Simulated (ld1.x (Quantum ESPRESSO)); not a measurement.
PBE ultrasoft dataset for titanium, scalar-relativistic all-electron reference.

ld1.x (Quantum ESPRESSO) 7.5 was run on this input:

```
&input
   title='Ti', zed=22., rel=1, dft='PBE', iswitch=3,
   config='[Ar] 3d2 4s1.5 4p0',
   nld=3, rlderiv=2.40, eminld=-7.0, emaxld=5.0, deld=0.02
 /
 &inputp
   pseudotype=3, tm=.true., lloc=-1, rcloc=2.05,
   nlcc=.true., new_core_ps=.true.,
   which_augfun='PSQ', rmatch_augfun_nc=.true.,
   file_pseudopw='Ti.UPF', file_wfcaegen='ae.wfc', file_wfcncgen='nc.wfc', file_beta='beta', file_chi='chi', file_wfcusgen='us.wfc'
 /
6
3S  1  0   2.00   0.00  1.35  1.40  0.0
4S  2  0   1.50   0.00  1.35  1.40  0.0
3P  2  1   6.00   0.00  1.65  2.20  0.0
4P  3  1   0.00   0.00  1.65  2.20  0.0
3D  3  2   2.00   0.00  2.00  2.20  0.0
3D  3  2   0.00  -0.15  2.00  2.20  0.0
 &test
   configts(1)='3s2 3p6 3d2 4s1.5 4p0'
 /
```

Command:

```bash
ld1.x < Ti.in > Ti.out
```

The program printed (shortened: banner, matrices, multipoles, cross overlaps and the repeated all-electron block are left out):

```
Program LD1 v.7.5
     --------------------------- All-electron run ----------------------------

     Ti
     scalar relativistic calculation

     atomic number is 22.00
     dft =PBE   lsd =0 sic =0 latt =0  beta=0.20 tr2=1.0E-14
     Exchange-correlation= PBE
                           (   1   4   3   4   0   0   0)
     mesh =1177 r(mesh) = 100.37945 a.u. xmin = -7.00 dx = 0.01250
     1 Ry =  13.60569312 eV, c = 137.03599908

     n l     nl                  e(Ry)          e(Ha)          e(eV)
     1 0     1S 1( 2.00)      -358.1136      -179.0568     -4872.3834
     2 0     2S 1( 2.00)       -39.7165       -19.8582      -540.3702
     2 1     2P 1( 6.00)       -32.9052       -16.4526      -447.6986
     3 0     3S 1( 2.00)        -4.8578        -2.4289       -66.0933
     3 1     3P 1( 6.00)        -3.1109        -1.5554       -42.3258
     3 2     3D 1( 2.00)        -0.5622        -0.2811        -7.6486
     4 0     4S 1( 1.50)        -0.5378        -0.2689        -7.3168
     4 1     4P 1( 0.00)        -0.2887        -0.1444        -3.9282

     final scf error:  7.2E-15 reached in  23 iterations

     Etot =   -1706.915276 Ry,    -853.457638 Ha,  -23223.765428 eV

     Ekin =    1721.298450 Ry,     860.649225 Ha,   23419.458490 eV
     Encl =   -4052.738599 Ry,   -2026.369299 Ha,  -55140.317682 eV
     Eh   =     708.211541 Ry,     354.105771 Ha,    9635.708894 eV
     Exc  =     -83.686669 Ry,     -41.843334 Ha,   -1138.615130 eV

     normalization and overlap integrals

     s(1S/1S) =  1.000000  <r> =   0.0696  <r2> =    0.0065  r(max) =   0.0455
     s(2S/2S) =  1.000000  <r> =   0.3249  <r2> =    0.1249  r(max) =   0.2682
     s(2P/2P) =  1.000000  <r> =   0.2899  <r2> =    0.1037  r(max) =   0.2196
     s(3S/3S) =  1.000000  <r> =   1.0072  <r2> =    1.1704  r(max) =   0.8685
     s(3P/3P) =  1.000000  <r> =   1.0861  <r2> =    1.3906  r(max) =   0.9016
     s(3D/3D) =  1.000000  <r> =   1.5665  <r2> =    3.2804  r(max) =   0.9841
     s(4S/4S) =  1.000000  <r> =   3.3372  <r2> =   12.7415  r(max) =   2.8475
     s(4P/4P) =  1.000000  <r> =   4.2900  <r2> =   21.2439  r(max) =   3.5660

     ------------------------ End of All-electron run ------------------------

     --------------------- Generating US pseudopotential ---------------------

      Generating local potential from pseudized AE potential:
      Matching radius rcloc =   2.0500

      Local pseudo, rcloc= 2.032 Estimated cut-off energy=     5.84 Ry

      Computing core charge for nlcc:

       r > 0.52 : true rho core
      Core charge pseudized with two Bessel functions
      Integrated core pseudo-charge :   6.26
      Wfc-us  3S rcutus= 1.396  Estimated cut-off energy=    26.54 Ry
      Wfc-us  4S rcutus= 1.396  Estimated cut-off energy=    49.67 Ry
      Wfc-us  3P rcutus= 2.190  Estimated cut-off energy=    18.13 Ry
      Wfc-us  4P rcutus= 2.190  Estimated cut-off energy=    34.50 Ry
      Wfc-us  3D rcutus= 2.190  Estimated cut-off energy=    24.19 Ry
      Wfc-us  3D rcutus= 2.190  Estimated cut-off energy=    30.16 Ry

     Q pseudized with Bessel functions
     Expected ecutrho=     200.1720 due to l1=  0   l2=  2

     ------------------- End of pseudopotential generation -------------------

     Computing logarithmic derivative in   2.40543
     Computing logarithmic derivative in   2.40543
     Computing the partial wave expansion
     R is outside the sphere for l=    0 j= 0.00
     R is outside the sphere for l=    0 j= 0.00
     R is outside the sphere for l=    1 j= 0.00
     R is outside the sphere for l=    1 j= 0.00
     R is outside the sphere for l=    2 j= 0.00
     R is outside the sphere for l=    2 j= 0.00

     ---------------------- Testing the pseudopotential ----------------------

     Ti
     scalar relativistic calculation

     atomic number is 22.00   valence charge is 12.00
     dft =PBE   lsd =0 sic =0 latt =0  beta=0.20 tr2=1.0E-14
     mesh =1177 r(mesh) = 100.37945 xmin = -7.00 dx = 0.01250

     n l     nl             e AE (Ry)        e PS (Ry)    De AE-PS (Ry)
     1 0     3S   1( 2.00)       -4.85777       -4.85773       -0.00003
     2 1     3P   1( 6.00)       -3.11089       -3.11086       -0.00003
     3 2     3D   1( 2.00)       -0.56216       -0.56214       -0.00003
     2 0     4S   1( 1.50)       -0.53778       -0.53777       -0.00001
     3 1     4P   1( 0.00)       -0.28871       -0.28871       -0.00000

     eps = 3.9E-16  iter =  6

     Etot =   -1706.915276 Ry,    -853.457638 Ha,  -23223.765428 eV
     Etotps =  -142.941797 Ry,     -71.470898 Ha,   -1944.822223 eV

     Ekin =      21.097178 Ry,      10.548589 Ha,     287.041734 eV
     Encl =    -216.534468 Ry,    -108.267234 Ha,   -2946.101517 eV
     Ehrt =      92.136860 Ry,      46.068430 Ha,    1253.585836 eV
     Ecxc =     -40.798884 Ry,     -20.399442 Ha,    -555.097098 eV
     (Ecc =     -24.073206 Ry,     -12.036603 Ha,    -327.532658 eV)
     Epseu=       1.157517 Ry,       0.578759 Ha,      15.748822 eV

     ---------------------- End of pseudopotential test ----------------------
```

Generation and configuration tests took about 1.2 s on one core of a shared server CPU.

Transferability test of the new file with ld1.x, input:

```
&input
   title='Ti', zed=22., rel=1, dft='PBE', iswitch=2,
   config='[Ar] 3d2 4s1.5 4p0'
 /
 &test
   file_pseudo='Ti.UPF', nconf=8,
   configts(1)='3s2 3p6 3d2 4s1.5 4p0',
   configts(2)='3s2 3p6 3d2 4s2 4p0',
   configts(3)='3s2 3p6 3d2 4s1 4p0',
   configts(4)='3s2 3p6 3d2 4s0 4p0',
   configts(5)='3s2 3p6 3d2 4s0 4p1',
   configts(6)='3s1 3p6 3d2 4s2 4p0',
   configts(7)='3s2 3p6 3d3 4s1 4p0',
   configts(8)='3s2 3p6 3d3 4s0 4p0'
 /
```

```bash
ld1.x < Ti.test.in > Ti.test.out
```

Pseudopotential blocks of its output, shortened (energy terms left out):

```
     ---------------------- Testing the pseudopotential ----------------------

     n l     nl             e AE (Ry)        e PS (Ry)    De AE-PS (Ry)
     1 0     3S   1( 2.00)       -4.85777       -4.85773       -0.00003
     2 1     3P   1( 6.00)       -3.11089       -3.11086       -0.00003
     3 2     3D   1( 2.00)       -0.56216       -0.56214       -0.00003
     2 0     4S   1( 1.50)       -0.53778       -0.53777       -0.00001
     3 1     4P   1( 0.00)       -0.28871       -0.28871       -0.00000

     eps = 3.9E-16  iter =  6

     Etot =   -1706.915276 Ry,    -853.457638 Ha,  -23223.765429 eV
     Etotps =  -142.941797 Ry,     -71.470898 Ha,   -1944.822223 eV

     ---------------------- End of pseudopotential test ----------------------

          ---------------------- Testing the pseudopotential ----------------------

     n l     nl             e AE (Ry)        e PS (Ry)    De AE-PS (Ry)
     1 0     3S   1( 2.00)       -4.60347       -4.60347        0.00000
     2 1     3P   1( 6.00)       -2.85621       -2.85627        0.00006
     3 2     3D   1( 2.00)       -0.31302       -0.31352        0.00050
     2 0     4S   1( 2.00)       -0.32830       -0.32832        0.00003
     3 1     4P   1( 0.00)       -0.10777       -0.10766       -0.00011

     eps = 1.9E-15  iter = 10

     Etot =   -1707.131133 Ry,    -853.565567 Ha,  -23226.702321 eV
     Etotps =  -143.157680 Ry,     -71.578840 Ha,   -1947.759465 eV
     dEtot_ae =      -0.215858 Ry
     dEtot_ps =      -0.215883 Ry,   Delta E=       0.000026 Ry

     ---------------------- End of pseudopotential test ----------------------

          ---------------------- Testing the pseudopotential ----------------------

     n l     nl             e AE (Ry)        e PS (Ry)    De AE-PS (Ry)
     1 0     3S   1( 2.00)       -5.13888       -5.13925        0.00037
     2 1     3P   1( 6.00)       -3.39209       -3.39238        0.00029
     3 2     3D   1( 2.00)       -0.83550       -0.83533       -0.00017
     2 0     4S   1( 1.00)       -0.76075       -0.76064       -0.00012
     3 1     4P   1( 0.00)       -0.48549       -0.48546       -0.00003

     eps = 3.9E-15  iter = 12

     Etot =   -1706.591160 Ry,    -853.295580 Ha,  -23219.355616 eV
     Etotps =  -142.617686 Ry,     -71.308843 Ha,   -1940.412473 eV
     dEtot_ae =       0.324115 Ry
     dEtot_ps =       0.324111 Ry,   Delta E=       0.000005 Ry

     ---------------------- End of pseudopotential test ----------------------

          ---------------------- Testing the pseudopotential ----------------------

     n l     nl             e AE (Ry)        e PS (Ry)    De AE-PS (Ry)
     1 0     3S   1( 2.00)       -5.77330       -5.77665        0.00335
     2 1     3P   1( 6.00)       -4.02515       -4.02814        0.00299
     3 2     3D   1( 2.00)       -1.44648       -1.44813        0.00164
     2 0     4S   1( 0.00)       -1.24186       -1.24136       -0.00051
     3 1     4P   1( 0.00)       -0.91224       -0.91101       -0.00123

     eps = 4.7E-15  iter =  9

     Etot =   -1705.593615 Ry,    -852.796807 Ha,  -23205.783315 eV
     Etotps =  -141.620371 Ry,     -70.810185 Ha,   -1926.843305 eV
     dEtot_ae =       1.321661 Ry
     dEtot_ps =       1.321426 Ry,   Delta E=       0.000235 Ry

     ---------------------- End of pseudopotential test ----------------------

          ---------------------- Testing the pseudopotential ----------------------

     n l     nl             e AE (Ry)        e PS (Ry)    De AE-PS (Ry)
     1 0     3S   1( 2.00)       -5.22927       -5.25493        0.02566  !
     2 1     3P   1( 6.00)       -3.48181       -3.50670        0.02489  !
     3 2     3D   1( 2.00)       -0.91683       -0.93988        0.02305  !
     2 0     4S   1( 0.00)       -0.81019       -0.81425        0.00406
     3 1     4P   1( 1.00)       -0.53050       -0.52550       -0.00500  !

     eps = 5.0E-16  iter = 12

     Etot =   -1706.313609 Ry,    -853.156804 Ha,  -23215.579331 eV
     Etotps =  -142.335646 Ry,     -71.167823 Ha,   -1936.575120 eV
     dEtot_ae =       0.601667 Ry
     dEtot_ps =       0.606151 Ry,   Delta E=      -0.004484 Ry

     ---------------------- End of pseudopotential test ----------------------
```

The test run then stopped with an error in chargeps: “negative rho”.
